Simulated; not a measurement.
Reaction (ligand exchange at the Si–O bond): `[SiH3]O[Si]O[SiH3]` + `[OH][Zn][O][SiH3]` → `[SiH3][O][Zn][O][SiH3]` + `O[Si]O[SiH3]`

Calculated with an electronic-structure code (gas phase, PBE0-D4/def2-TZVP geometries, no zero-point term in ΔE). CCSD(T)/CBS adds triple-zeta CCSD(T) − MP2 to the extrapolated MP2 energy (def2 sets, frozen cores). This one scheme is used for every species. Scalar relativity is left out up to krypton. Each species was taken in one conformer, which may not be the lowest.

`[SiH3]O[Si]O[SiH3]`:

Z-matrix (Å, degrees):
```
Si
O 1 1.643
H 1 1.483 2 108.8
H 1 1.486 2 110.6 3 -120.2
H 1 1.483 2 108.8 3 119.6
Si 2 1.640 1 146.7 3 120.1
O 6 1.640 2 100.5 1 179.9
Si 7 1.643 6 146.7 2 -180.0
H 8 1.483 7 108.8 6 120.1
H 8 1.483 7 108.8 6 -120.3
H 8 1.486 7 110.6 6 -0.1
```

`[OH][Zn][O][SiH3]`:

```xyz
8

O     0.943   -2.741   -1.483
Zn    0.366   -1.169   -0.936
O    -0.334    0.384   -0.517
Si   -0.629    1.377    0.733
H     1.832   -2.969   -1.203
H    -1.404    2.552    0.252
H    -1.413    0.697    1.804
H     0.638    1.868    1.349
```

`[SiH3][O][Zn][O][SiH3]`:

Cartesian coordinates in Å:
```
Si -0.113 0.967 -2.933
O -0.159 1.360 -1.356
Zn 0.048 0.696 0.250
O 0.263 0.171 1.906
Si 0.103 -1.123 2.877
H 1.259 0.564 -3.353
H -0.532 2.144 -3.738
H -1.029 -0.170 -3.237
H 0.909 -2.276 2.384
H 0.568 -0.765 4.242
H -1.318 -1.569 2.958
```

`O[Si]O[SiH3]`:

Cartesian coordinates in Å:
```
O -2.502 0.016 -1.219
Si -0.915 -0.181 -1.597
O -0.206 -0.004 -0.111
Si 1.262 -0.005 0.634
H -2.735 0.183 -0.300
H 1.474 1.316 1.276
H 2.347 -0.257 -0.350
H 1.274 -1.069 1.668
```

| level | ΔE (kcal/mol) |
| --- | --- |
| MP2/def2-TZVPP | -3.1 |
| SCS-MP2/def2-TZVPP | -3.2 |

Question: What does CCSD(T)/CBS give? (Best estimate.)

Answer: the program gave: -2.8 kcal/mol. The listed levels differ from it by -0.3, -0.4 kcal/mol.

Largest T1 diagnostic among the species: 0.016.

From PBE to PBE0 (25 % exact exchange), in def2-TZVPP and without D4, ΔE moves by −0.8 kcal/mol. Leaving LDA and LC-ωPBE aside and taking each functional with its dispersion term where it has one, the values, not all of them listed here, spread over 2.1 kcal/mol, from PBE-QIDH to BLYP-D4. At CCSD(T), def2-SVP lies −4.3 kcal/mol from the extrapolated value and def2-TZVPP −0.4 kcal/mol.

Wall times of runs on species here (8 to 11 atoms): BLYP-D4/def2-TZVPP single point (4 runs), 1.3 to 5.5 s each on 2 to 4 threads, plus one NVIDIA H100 GPU for one of the runs; LC-wPBE/def2-TZVPP single point (3 runs), 1.6 to 9 s each on 2 to 4 threads, plus one NVIDIA H100 GPU for one of the runs; CCSD(T)/def2-TZVPP single point (2 runs), 3 s to 1.7 min each on 2 to 4 threads, plus one NVIDIA H100 GPU for one of the runs; PBE0-D4/def2-TZVP vibrational analysis (4 runs), 68 s to 2.7 min each on 2 to 4 threads, plus one NVIDIA H100 GPU for one of the runs. They ran on various AMD EPYC, Arm Neoverse and Intel Xeon processors. The hosts and some GPUs were shared, and the program was a development build.
